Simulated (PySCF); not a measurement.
Level of theory: TPSSh-D3(BJ)/def2-TZVP // PBE0-D3(BJ)/def2-SVP in PySCF 2.14.0. Isolated molecules, 0 K electronic values unless said otherwise. One relaxed conformer stands for a flexible species; it need not be the lowest. Delta-SCF ions had no search for a lower state. 

Reference species: [Al(Cl)3(H2O)] (neutral, multiplicity 1).

| Item | Value |
|---|---|
| HOMO | -8.00 eV |
| vertical ionisation energy (Delta-SCF) | 10.45 eV |

Changed species: [Al(Cl)3(O(CH3)2)] (adduct with O(CH3)2; the reference has adduct with H2O).

Question: Predict the effect on the HOMO and vertical ionisation energy (Delta-SCF).

Answer: the HOMO goes up by 0.21 eV, to -7.79 eV; the vertical ionisation energy (Delta-SCF) falls by 0.29 eV, to 10.16 eV.
